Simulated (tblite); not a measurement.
Method: GFN2-xTB as coded in tblite; computed harmonic values from a numerical Hessian at the method's own geometry, unscaled. The method is semi-empirical: single wavenumbers can be off by several per cent or more. Modes of hydrogen on silicon and sulfur can be 10 to 20 % off. One conformer each. Thermal functions are those of the rigid rotor and harmonic oscillator, without mixing of conformers.

**Question.** Order these by their zero-point energy, highest first (kJ/mol).
A. `C=C[C@@H]1OC(=O)O[C@H]1O[SiH3]`
B. `N[Si]1(N)CC[C@@H]1F`
C. `CC[C@@H]1C[C@@]1([SiH3])CC`
D. `CC(C)O[C@@H]1CO[SiH2]S1`
E. `C[SiH2]C1=CC=C(Cl)S1`
F. `C=CS[SiH2]S`

**Answer.** C (542.2), D (431.9), B (329.1), A (321.7), E (259.9), F (179.1).

```tsv
SMILES	atoms	mass (u)	symmetry number	modes under 300 cm⁻¹	ZPE (kJ/mol)	S translation (J/(mol K))	S rotation	S vibration	S	Cp
CC[C@@H]1C[C@@]1([SiH3])CC	24	128.10	1	8	542.2	180.1	128.5	232.0	540.6	280.8
CC(C)O[C@@H]1CO[SiH2]S1	21	164.03	1	8	431.9	183.2	132.7	246.4	562.3	267.8
N[Si]1(N)CC[C@@H]1F	16	120.05	1	7	329.1	179.3	124.3	183.7	487.3	211.8
C=C[C@@H]1OC(=O)O[C@H]1O[SiH3]	18	160.02	1	8	321.7	182.9	131.9	234.2	549.0	250.5
C[SiH2]c1ccc(Cl)s1	15	161.97	1	7	259.9	183.1	132.0	199.3	514.4	215.9
C=CS[SiH2]S	11	121.97	1	5	179.1	179.5	123.3	162.9	465.7	162.7
```

Entropies and Cp are for 500 K and 1 bar.

Run times: 6 timed runs behind this (GFN2-xTB harmonic vibrations; inputs of 11 to 24 atoms) took 0.5 to 1.9 s of wall time each (median 1.1 s), on one thread of various Arm Neoverse and Intel Xeon processors. The hosts were shared, so the times are rough.
